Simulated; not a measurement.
Coupled-cluster run, CH5B2FO.

```yaml
crystal:
  periodic: [false, false, false]
  atoms:
    - {symbol: B, position_ang: [-0.229145, 0.976843, -0.344119]}
    - {symbol: C, position_ang: [0.533853, -0.376176, -0.267063]}
    - {symbol: B, position_ang: [-0.554756, -0.719330, 0.743810]}
    - {symbol: O, position_ang: [1.603078, -0.942890, -0.681717]}
    - {symbol: F, position_ang: [0.319406, 2.124615, 0.143767]}
    - {symbol: H, position_ang: [-0.995422, 1.027843, -1.274850]}
    - {symbol: H, position_ang: [-1.144709, 0.477291, 0.654559]}
    - {symbol: H, position_ang: [-0.107045, -0.837924, 1.855657]}
    - {symbol: H, position_ang: [-1.464166, -1.433886, 0.419240]}
    - {symbol: H, position_ang: [2.122107, -0.347485, -1.246385]}
basis:
  gaussian: {orbitals: def2-SVP}
correlation: {method: ccsd_t}
```

```sh
$ dft run in.yaml --threads 2 --pin off --events-out ev --progress --plain --max-ram 4352MiB
```

The program prints (abridged):

```
Functional definition: HF
945 factors; integrals over basis functions are off by at most 1.3e-3 eV
mean field evaluation 1: about -7186.7213 eV, gradient 3.2e1 eV
mean field evaluation 2: about -7186.8299 eV, gradient 3.2e1 eV
mean field evaluation 4: about -7189.5321 eV, gradient 4.3e0 eV
mean field evaluation 8: about -7189.5991 eV, gradient 3.2e-1 eV
mean field -7189.59995212 eV, -264.2129249546 hartree, gradient 3.6e-6 eV, S^2 0.000000; 0 other end points of the search recorded, 0 dependent functions left out
5 core orbitals not correlated: weight in the atoms' cores, before any rotation towards them, 1.000 or more for the frozen orbitals, at most 0.000 for the correlated occupied ones
reference -7189.59995212 eV, -264.2129249546 hartree; 14, 14 occupied and 76, 76 virtual orbitals, 945 factors
second order -18.60367369 eV of doubles, -0.00000000 eV of singles
cycle   1  -19.16751938 eV  change   -5.6e-1 eV  update   1.1e-1
cycle   2  -19.67645648 eV  change   -5.1e-1 eV  update   3.3e-2
cycle   3  -19.81724683 eV  change   -1.4e-1 eV  update   2.1e-2
cycle   4  -19.81010164 eV  change    7.1e-3 eV  update   6.1e-3
cycle   5  -19.80553040 eV  change    4.6e-3 eV  update   2.4e-3
cycle   6  -19.80580014 eV  change   -2.7e-4 eV  update   8.5e-4
cycle   7  -19.80564064 eV  change    1.6e-4 eV  update   3.0e-4
cycle   8  -19.80551198 eV  change    1.3e-4 eV  update   1.3e-4
cycle   9  -19.80554810 eV  change   -3.6e-5 eV  update   7.0e-5
cycle  10  -19.80556336 eV  change   -1.5e-5 eV  update   3.4e-5
perturbative correction -0.53813292 eV, -0.0197760200 hartree
Total energy: -7209.94364841 eV, -264.9605420036 hartree
```

Run time 5 s (2 threads of an Arm Neoverse V2 on a shared host); peak host memory 0.4 GiB.

The correlation energy is -20.344 eV, 2.6 % of it from (T); the T1 diagnostic reads 0.0170.
